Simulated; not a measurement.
Problem. The thorium ion Th7+ is in [Hg] 6p3. Calculated with a radial shooting solver on a logarithmic mesh with Libxc functionals: scalar-relativistic Kohn-Sham, r2SCAN, spin-polarised, spherical densities, finite nucleus; meta-GGA in the generalised Kohn-Sham scheme; Fermi nuclear charge, rms radius of each element as measured or else 0.836 A^(1/3) + 0.57 fm. Open shells are filled with parallel spins first. One electron is removed from 6p, 6s, 5p, 5d in turn, with full relaxation. Which removal costs least, and what does each cost?

Solution. 6p 100.66 eV; 6s 122.53 eV; 5d 179.22 eV; 5p 282.76 eV. The 6p electron leaves first.

Time and hardware: 5 timed runs behind this took 0.21 to 0.27 s of wall time each (median 0.24 s), on one thread (processor not recorded).
